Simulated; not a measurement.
Species: Ac LVIII. Configuration: [Ar] 3d10 4s2 4p2. Method: scalar-relativistic Kohn-Sham, LB94 model potential, spin-polarised, spherical densities, finite nucleus; open shells are filled with parallel spins first (spin-orbit coupling, left out, can overturn this in heavy ions); Fermi nuclear charge, rms radius 5.6697 fm; computed with a radial shooting solver on a logarithmic mesh with Libxc functionals.

Unscreened Slater integrals over Kohn-Sham orbitals (cm^-1). They are taken over the spin-up orbitals.

| integral | value |
|---|---|
| F0(4p,4p) | 627250 |
| F2(4p,4p) | 324150 |
| F0(4p,4s) | 638340 |
| G1(4p,4s) | 427190 |
| F0(4p,3d) | 792140 |
| F2(4p,3d) | 234670 |
| G1(4p,3d) | 75837 |
| G3(4p,3d) | 77387 |
| F0(4p,3p) | 778400 |
| F2(4p,3p) | 250140 |
| G0(4p,3p) | 68527 |
| G2(4p,3p) | 82198 |
| F0(4s,4s) | 650690 |
| F0(4s,3d) | 812320 |
| G2(4s,3d) | 80306 |
| F0(4s,3p) | 797870 |
| G1(4s,3p) | 83214 |
| F0(3d,3d) | 1416900 |
| F2(3d,3d) | 726930 |
| F4(3d,3d) | 468890 |
| F0(3d,3p) | 1324800 |
| F2(3d,3p) | 637090 |
| G1(3d,3p) | 691940 |
| G3(3d,3p) | 459240 |
| F0(3p,3p) | 1272100 |
| F2(3p,3p) | 635230 |

Derived for the open shells (J is the average intra-shell exchange parameter used in DFT+U). 4p: J = F2/5 = 64830 cm^-1.

The run behind this took 0.17 s of wall time on one thread (processor not recorded).
